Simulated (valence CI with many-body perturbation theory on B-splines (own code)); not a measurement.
**Energy levels of Th LIX**

Computed by relativistic CI+MBPT: four valence electrons over a frozen Dirac-Fock core [Ar] 3d10, a basis of 11 s, 11 p, 9 d, 7 f, 5 g, 2 h, 1 i functions for each j, with the one-electron correlation potential Σ1 (screened to all orders), the two-electron term Σ2, the three-electron term Σ3, Breit, model QED; selected single and double excitations, second order for the rest (own B-spline code, finite nucleus).

The last digits are not significant, and no measured levels were compared; by estimate large intervals hold to a few tenths of a per cent, small ones and those within an open d or f shell to about a per cent.

Levels 1 to 45 of 72, with energies above the lowest level, (4s^2 4p1/2^2) J=0. "Leading %" is the weight of the configuration and term that name the level; weights of strongly mixed levels are sums over their largest components and can fall short. In the jj column 3d3/2^4 stands for four electrons in 3d with j = 3/2. Lifetimes count E1, E2, E3, M1 and M2 decay at the calculated energies, and are blank where another channel may lead or the interval is too uncertain; long ones can be off by a factor of two.

```tsv
No.	Configuration	Term	J	E (Ry)	Leading %	g	Lifetime	Second component	Leading jj
1	4s²4p²	³P	0	0.000	68			32 % 4s²4p² ¹S	4s^2 4p1/2^2 (100 %)
2	4s²4p²	³P	1	19.876	100	1.494	8.27 ns		4s^2 4p1/2 4p3/2 (100 %)
3	4s²4p²	¹D	2	20.287	65	1.165	103 ns	35 % 4s²4p² ³P	4s^2 4p1/2 4p3/2 (100 %)
4	4s4p³	³P°	2	30.212	48	1.523	20.9 ps	26 % 4s4p³ ⁵S°	4s 4p1/2^2 4p3/2 (98 %)
5	4s4p³	³D°	1	31.621	32	1.103	532 fs	28 % 4s4p³ ¹P°	4s 4p1/2^2 4p3/2 (94 %)
6	4s²4p4d	³F°	2	35.353	75	0.755	27.5 ps	20 % 4s²4p4d ¹D°	4s^2 4p1/2 4d3/2 (99 %)
7	4s²4p4d	³D°	1	37.212	49	0.844	144 fs	29 % 4s²4p4d ¹P°	4s^2 4p1/2 4d3/2 (94 %)
8	4s²4p4d	³P°	2	40.481	46	1.288	1.24 ps	34 % 4s²4p4d ³D°	4s^2 4p1/2 4d5/2 (98 %)
9	4s²4p²	³P	2	40.483	65	1.319	2.32 ns	34 % 4s²4p² ¹D	4s^2 4p3/2^2 (99 %)
10	4s²4p4d	³F°	3	40.575	50	1.108	1.67 ps	27 % 4s²4p4d ¹F°	4s^2 4p1/2 4d5/2 (99 %)
11	4s²4p²	¹S	0	41.375	68		2.17 ns	31 % 4s²4p² ³P	4s^2 4p3/2^2 (99 %)
12	4s4p²4d	³D	1	45.809	45	0.454	9.14 ps	37 % 4s4p²4d ⁵F	4s 4p1/2^2 4d3/2 (99 %)
13	4s4p²4d	³D	2	46.192	30	1.126	9.13 ps	18 % 4s4p²4d ⁵F	4s 4p1/2^2 4d3/2 (98 %)
14	4s4p³	³D°	2	49.671	49	1.550	1.19 ps	47 % 4s4p³ ⁵S°	4s 4p1/2 4p3/2^2 (98 %)
15	4s4p³	³D°	3	50.555	97	1.320	1.49 ps		4s 4p1/2 4p3/2^2 (97 %)
16	4s4p²4d	³D	3	50.677	36	1.342	1.56 ps	19 % 4s4p²4d ⁵D	4s 4p1/2^2 4d5/2 (98 %)
17	4s4p³	³P°	0	51.109	95		732 fs	4 % 4s²4p4d ³P°	4s 4p1/2 4p3/2^2 (95 %)
18	4s4p²4d	³F	2	51.460	27	1.032	1.46 ps	22 % 4s4p²4d ¹D	4s 4p1/2^2 4d5/2 (97 %)
19	4s4p³	³P°	1	51.865	42	1.298	421 fs	20 % 4s4p³ ³D°	4s 4p1/2 4p3/2^2 (95 %)
20	4s4p³	¹D°	2	51.999	70	1.084	303 fs	15 % 4s4p³ ³D°	4s 4p1/2 4p3/2^2 (92 %)
21	4s4p³	³S°	1	52.141	35	1.344	235 fs	24 % 4s4p³ ³P°	4s 4p1/2 4p3/2^2 (98 %)
22	4s²4p4d	³D°	2	56.806	49	1.051	164 fs	21 % 4s²4p4d ¹D°	4s^2 4p3/2 4d3/2 (91 %)
23	4s²4p4d	³F°	3	56.968	47	1.084	235 fs	36 % 4s²4p4d ¹F°	4s^2 4p3/2 4d3/2 (96 %)
24	4s²4p4d	³P°	1	56.993	55	1.102	192 fs	36 % 4s²4p4d ³D°	4s^2 4p3/2 4d3/2 (95 %)
25	4s²4p4d	³P°	0	56.994	95		203 fs	4 % 4s4p³ ³P°	4s^2 4p3/2 4d3/2 (95 %)
26	4s²4p4f	³G	3	57.174	72	0.818	2.02 ps	19 % 4s²4p4f ¹F	4s^2 4p1/2 4f5/2 (98 %)
27	4s²4p4f	³F	2	57.773	46	0.876	2.03 ps	30 % 4s²4p4f ¹D	4s^2 4p1/2 4f5/2 (98 %)
28	4s²4p4f	³D	3	58.812	52	1.196	2.42 ps	30 % 4s²4p4f ³F	4s^2 4p1/2 4f7/2 (98 %)
29	4s²4p4f	³G	4	58.835	42	1.079	3.22 ps	30 % 4s²4p4f ¹G	4s^2 4p1/2 4f7/2 (98 %)
30	4s²4p4d	³F°	4	59.987	99	1.243	4.94 ns		4s^2 4p3/2 4d5/2 (99 %)
31	4s²4p4d	³P°	2	60.503	44	1.232	2.17 ps	41 % 4s²4p4d ¹D°	4s^2 4p3/2 4d5/2 (97 %)
32	4s²4p4d	³D°	3	61.678	62	1.205	645 fs	36 % 4s²4p4d ¹F°	4s^2 4p3/2 4d5/2 (96 %)
33	4s²4p4d	¹P°	1	62.002	63	1.070	1.01 ps	24 % 4s²4p4d ³P°	4s^2 4p3/2 4d5/2 (97 %)
34	4p⁴	³P	2	62.257	59	1.304	359 fs	28 % 4p⁴ ¹D	4p1/2^2 4p3/2^2 (87 %)
35	4p⁴	¹S	0	63.050	56		373 fs	31 % 4p⁴ ³P	4p1/2^2 4p3/2^2 (87 %)
36	4s4p²4d	⁵D	0	64.798	82		4.05 ps	14 % 4s4p²4d ³P	4s 4p1/2 4p3/2 4d3/2 (95 %)
37	4s4p²4d	⁵D	1	64.814	51	1.130	7.86 ps	22 % 4s4p²4d ⁵F	4s 4p1/2 4p3/2 4d3/2 (99 %)
38	4s4p²4d	⁵F	2	64.865	44	1.081	1.68 ps	15 % 4s4p²4d ³F	4s 4p1/2 4p3/2 4d3/2 (95 %)
39	4s4p²4d	⁵F	3	65.142	43	1.131	6.24 ps	35 % 4s4p²4d ³F	4s 4p1/2 4p3/2 4d3/2 (97 %)
40	4s4p²4d	³G	4	65.959	32	1.160	15.4 ps	19 % 4s4p²4d ⁵F	4s 4p1/2 4p3/2 4d3/2 (95 %)
41	4s4p²4d	³F	2	66.649	64	0.920	387 fs	10 % 4s4p²4d ³P	4s 4p1/2 4p3/2 4d3/2 (93 %)
42	4s4p²4d	³D	3	66.969	31	1.243	217 fs	16 % 4s4p²4d ¹F	4s 4p1/2 4p3/2 4d3/2 (94 %)
43	4s4p²4d	³P	1	67.030	23	1.392	220 fs	18 % 4s4p²4d ⁵P	4s 4p1/2 4p3/2 4d3/2 (98 %)
44	4s4p²4d	³D	2	67.113	29	1.377	182 fs	20 % 4s4p²4d ⁵P	4s 4p1/2 4p3/2 4d3/2 (94 %)
45	4s4p²4d	³D	1	67.257	39	1.104	242 fs	18 % 4s4p²4d ⁵P	4s 4p1/2 4p3/2 4d3/2 (97 %)
```

The ionisation energy to 4s²4p ²P°1/2 of the next ion comes out as 3944.7 eV (NIST: 3943 ± 6 eV (theoretical)). All 72 levels together are meant to be complete up to 74.008 Ry.

Cost: the run behind this took 3.4 min on one thread of Arm Neoverse V1. The host was shared with other jobs.
